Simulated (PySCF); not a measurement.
**Structure from 2D NMR**

Compound of formula C₅H₁₀OSi. Correlations simulated from computed shifts and the bond graph:

HSQC (one-bond C–H):
```
  δH     δC
7.04  151.2
1.78   21.1
1.74   30.0
1.70   30.0
0.31   -2.0
```

COSY cross peaks (H two or three bonds apart, from the bond graph; peaks can be absent where the dihedral angle is near 90°):
```
  δH    δH
7.04  1.74
7.04  1.70
1.74  1.70
```

HMBC (two and three bonds, from the bond graph):
```
  δH                  δC
7.04   163.0, 30.0, 21.1
1.78        163.0, 151.2
1.74  163.0, 151.2, -2.0
1.70  163.0, 151.2, -2.0
0.31         163.0, 30.0
```

Carbons without hydrogens: δ 163.0.

Single conformer, gas phase, relativity neglected, equivalent nuclei averaged. PBE0/pcSseg-1 with gauge-including orbitals; geometry from GFN2-xTB; PySCF 2.14.

References, each an isolated molecule treated in the same way: TMS for $^{1}$H (σref 31.72), $^{13}$C (σref 186.93).

Exchangeable hydrogens are left out of these lists.

Assemble the structure.

Answers

SMILES CC1=CC[Si@]1(C)O.

Structure with atom numbers: `[CH3:1][C:2]1=[CH:3][CH2:4][Si@:5]1([CH3:6])[OH:7]` (H(Xn): hydrogen on atom n). Ha(C4) is pro-R; Hb(C4) is pro-S.

1. δC 163.0 is C2, a fully substituted alkene carbon.
2. δC 151.2 is C3, an alkene CH (δH 7.04).
3. δC 30.0 is C4, an allylic sp3 CH2 bonded to Si (δH 1.74, 1.70).
4. δC 21.1 is C1, an allylic methyl carbon (δH 1.78).
5. δC -2.0 is C6, a methyl carbon bonded to Si (δH 0.31).
6. HMBC from δH 7.04 reaches the proton-free carbon C2.
7. HMBC from δH 1.78 reaches the proton-free carbon C2.
8. HMBC from δH 1.74 reaches the proton-free carbon C2.
9. HMBC from δH 1.70 reaches the proton-free carbon C2.
10. COSY links 7.04–1.74, 7.04–1.70, 1.74–1.70.

The data come from this structure; uniqueness wasn't tested.

Exchangeable OH/NH protons stand at their gas-phase positions; hydrogen bonding in a real sample shifts them, mostly to higher δ. Shifts are as computed. Against solution values, carbons near 30 ppm lie about +3 ppm off and those near 130 ppm about +5 ppm. Of 1211 compounds with measured shifts, 218 miss one by over three times the rms of a fit or turn the order of signals round; such compounds aren't used in these exercises.

The PBE0/pcSseg-1 NMR shielding run behind this (17 atoms in its input) took 45 s of wall time on one thread (processor not recorded).
